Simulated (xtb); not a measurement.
xtb input:

```bash
xtb mol.xyz --gfn 1 --sp --chrg 1 --uhf 0
```
mol.xyz:
```
13

C     -2.42956915     0.23161949    -0.22362836
C     -1.02485410     0.41971847     0.35357583
C     -0.01323258    -0.33430258    -0.50003007
S      1.66925762    -0.19644793     0.26799349
H     -2.72075701    -0.81937018    -0.22368972
H     -3.15000360     0.77896397     0.38257465
H     -2.49480775     0.60946303    -1.24472208
H     -0.77171117     1.48264684     0.37504922
H     -0.99174765     0.05270141     1.38202476
H      0.06069889     0.03953640    -1.51904958
H     -0.19531939    -1.40974798    -0.51169328
H      1.90783705     1.11569498     0.04633173
H      2.45362390    -0.60893391    -0.75422594
```

Q: What final total energy does it print?

A: -14.41950 Eh (GFN1-xTB).
